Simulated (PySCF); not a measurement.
Input for PySCF:
```python
from pyscf import gto, scf

mol = gto.Mole()
mol.atom = '''
    Cl   -1.43456791   -0.16093157    0.09373424
    C    -0.00371630    0.60436866   -0.03275166
    Cl    1.43649532   -0.15251592   -0.07674804
    H    -0.01046814    1.70239539   -0.09225541
'''
mol.basis = '6-311++g**'
mol.charge = 1
mol.verbose = 4
mol.build()

mf = scf.RHF(mol)
mf = mf.density_fit(auxbasis='def2-universal-jkfit')
mf.kernel()
mf.analyze()
```

Q: What number of basis functions does DF-HF/6-311++G** (PySCF) give?

A: 89

Q: Predict the HOMO-LUMO gap from DF-HF/6-311++G**.

A: 13.18 eV

Q: What is the computed total energy (DF-HF/6-311++G**)?

A: -957.1167 Eh

Q: Estimate the nuclear repulsion energy that DF-HF/6-311++G** returns for this input.

A: 130.0347 Eh

Q: What is the computed HOMO energy (DF-HF/6-311++G**)?

A: -19.72 eV
